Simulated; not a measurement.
Reactions of AlBrCl$_{2}$, SMILES `[Cl][Al]([Cl])[Br]`.

Calculated with an electronic-structure code (gas phase, PBE0-D4/def2-TZVP geometries, no zero-point term in ΔE). CCSD(T)/CBS adds triple-zeta CCSD(T) − MP2 to the extrapolated MP2 energy (def2 sets, frozen cores). This one scheme is used for every species, atoms too. Functionals use def2-TZVPP. B3LYP here is the variant with VWN-RPA as its local correlation; programs differ in this. No spin–orbit coupling; open shells (•) take unrestricted orbitals. Spin–orbit coupling would lower the free atoms: a little for Cl; clearly for Br. For Br outer-core shells are correlated without core-valence functions, so the limit isn't a true one: a few kJ/mol of doubt a bond, and 10 to 20 or more in all where bonds break to atoms. Scalar relativity is left out up to krypton. One conformer a species, not always the lowest.

```csv
reaction,ωB97X-V (kcal/mol),B3LYP-D4 (kcal/mol),CCSD(T)/CBS(def2) (kcal/mol)
`[Cl][Al]([Cl])[Br]` → `[Cl][Al][Cl]`• + Br•,103.8,98.9,106.6
`[Cl][Al]([Cl])[Br]` + H₂S → `[SH][Al]([Cl])[Br]` + HCl,10.3,10.1,9.9
`[Cl][Al]([Cl])[Br]` + H₂O → `[OH][Al]([Cl])[Cl]` + HBr,4.2,3.8,5.8
`[Cl][Al]([Cl])[Br]` + CH₄ → `[CH3][Al]([Cl])[Br]` + HCl,35.8,36.1,36.1
`[Cl][Al]([Cl])[Br]` + H₂O → `[OH][Al]([Cl])[Br]` + HCl,4.6,4.3,5.5
`[Cl][Al]([Cl])[Br]` + CH₃NH₂ → `C[NH][Al]([Cl])[Cl]` + HBr,13.6,12.9,14.3
`[Cl][Al]([Cl])[Br]` → `[Cl][Al][Br]`• + Cl•,117.1,111.3,117.8
`[Cl][Al]([Cl])[Br]` + NH₃ → `[NH2][Al]([Cl])[Br]` + HCl,13.9,13.7,14.3
`[Cl][Al]([Cl])[Br]` + H₂S → `[SH][Al]([Cl])[Cl]` + HBr,9.9,9.7,10.3
`[Cl][Al]([Cl])[Br]` + `CCNC` → `CC[N](C)[Al]([Cl])[Cl]` + HBr,14.9,13.7,15.0
```

Largest T1 diagnostic: 0.012, for `[Cl][Al][Cl]`•.

Wall-clock times of runs on species here (2 to 15 atoms): PBE0-D4/def2-TZVPP single point (19 runs), 0.2 to 8.6 s each on 2 to 4 threads, plus one NVIDIA H100 GPU for one of the runs; PBE0-D4/def2-TZVP vibrational analysis (18 runs), 0.8 s to 3.4 min each on 2 to 4 threads. They ran on various AMD EPYC and Arm Neoverse processors (where recorded). Some hosts and some GPUs were shared, so the times are rough. The program was a development build.
